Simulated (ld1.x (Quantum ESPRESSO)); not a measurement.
Fe (Z = 26) PAW: all-electron and pseudo phase curves

Fe (Z = 26), PAW, made with ld1.x (Quantum ESPRESSO) 7.5 (LDA (PZ), scalar-relativistic). Core [Ar], reference 3d6 4s1 4p1. Waves: 4s (bound): rcut 2.50, rcutus 2.75 bohr; 4s channel at -0.15 Ry: rcut 2.50, rcutus 2.75 bohr; 4p (bound): rcut 2.75, rcutus 3.35 bohr; 4p channel at 0.9 Ry: rcut 2.75, rcutus 3.35 bohr; 3d (bound): rcut 0.80, rcutus 0.95 bohr; 3d channel at -0.35 Ry: rcut 0.80, rcutus 0.95 bohr. Local part: all-electron potential smoothed inside 2.90 bohr (lloc = -1). Core correction: a·sin(br)/r model core inside 0.40 bohr. Augmentation charge: BESSEL, radius 0.80 bohr.

The phase is arctan(r·u′/u) with u = r·R(r), unwrapped; energies in Ry, scanned from -3 to 5 Ry. A pole is an energy at which the radial function vanishes at the test radius. The pseudo phase is shifted by a multiple of π to meet the all-electron one at the reference energy, and phase errors are pseudo minus all-electron; the curves can meet again beyond the range given. Levels narrower than the energy grid can be missing from the lists of poles.

Problem. For each channel, where are the poles, and over which energies does the pseudopotential scatter like the atom?

Solution.

| channel | radius (bohr) | reference energy (Ry) | poles, all-electron | poles, pseudo | unbroken range about the reference energy with phases within 0.05 rad | phase error 1 Ry above the reference energy (rad) |
| --- | --- | --- | --- | --- | --- | --- |
| s | 3.66 | -0.48 | -0.07, 3.52 | -0.07, 3.19 | below 1.5 | -0.000 |
| p | 3.66 | -0.17 | 0.56, 4.23 | 0.56, 3.67 | below 1.9 | -0.000 |
| d | 3.66 | -0.69 | -0.67, 1.72 | -0.67, 1.73 | below 3.0 | +0.000 |

Phases in the p channel:

| E (Ry) | all-electron | pseudo |
| --- | --- | --- |
| -3.00 | 1.404 | 1.403 |
| -2.76 | 1.395 | 1.395 |
| -2.52 | 1.386 | 1.386 |
| -2.28 | 1.375 | 1.374 |
| -2.04 | 1.361 | 1.361 |
| -1.80 | 1.344 | 1.343 |
| -1.56 | 1.322 | 1.321 |
| -1.32 | 1.292 | 1.291 |
| -1.08 | 1.248 | 1.247 |
| -0.84 | 1.175 | 1.175 |
| -0.60 | 1.032 | 1.031 |
| -0.36 | 0.624 | 0.623 |
| -0.12 | -0.604 | -0.604 |
| 0.12 | -1.274 | -1.274 |
| 0.36 | -1.482 | -1.482 |
| 0.60 | -1.584 | -1.585 |
| 0.84 | -1.656 | -1.656 |
| 1.08 | -1.722 | -1.722 |
| 1.32 | -1.797 | -1.798 |
| 1.56 | -1.907 | -1.911 |
| 1.80 | -2.119 | -2.139 |
| 2.04 | -2.688 | -2.805 |
| 2.28 | -3.753 | -3.908 |
| 2.52 | -4.252 | -4.334 |
| 2.76 | -4.440 | -4.497 |
| 3.00 | -4.534 | -4.583 |
| 3.24 | -4.592 | -4.640 |
| 3.48 | -4.632 | -4.683 |
| 3.72 | -4.663 | -4.720 |
| 3.96 | -4.688 | -4.758 |
| 4.20 | -4.710 | -4.801 |
| 4.44 | -4.730 | -4.861 |
| 4.68 | -4.750 | -4.968 |
| 4.92 | -4.770 | -5.255 |

Timing: the run behind this took 2.1 s (wall time) on one thread (processor not recorded).
